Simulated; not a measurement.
Values are calculated unless marked as measured or tabulated.
Q: Level of theory: scalar-relativistic Kohn-Sham, LB94 model potential, spin-polarised, spherical densities, finite nucleus; open shells are filled with parallel spins first (spin-orbit coupling, left out, can overturn this in heavy ions); Fermi nuclear charge, rms radius of each element as measured or else 0.836 A^(1/3) + 0.57 fm (a radial shooting solver on a logarithmic mesh with Libxc functionals). Response by self-consistent Sternheimer equations with the Hartree and adiabatic LDA kernel, the relativistic mass of each level held fixed and spin-orbit coupling left out. For heavy and open-shell atoms this level of theory can miss by tens of per cent. Rank Ac5+, Ac3+, Ac6+, Ac, Ac4+, Ac+, Ac2+ (NIST ground configurations) by static dipole polarisability, largest first.

A: Ac 145.1, Ac+ 83.08, Ac2+ 44.43, Ac3+ 10.04, Ac4+ 7.934, Ac5+ 6.345, Ac6+ 5.139 bohr^3.

Cost: 7 timed runs behind this needed 1.5 to 4.7 s of wall time each (median 1.8 s), on one thread (processor not recorded).
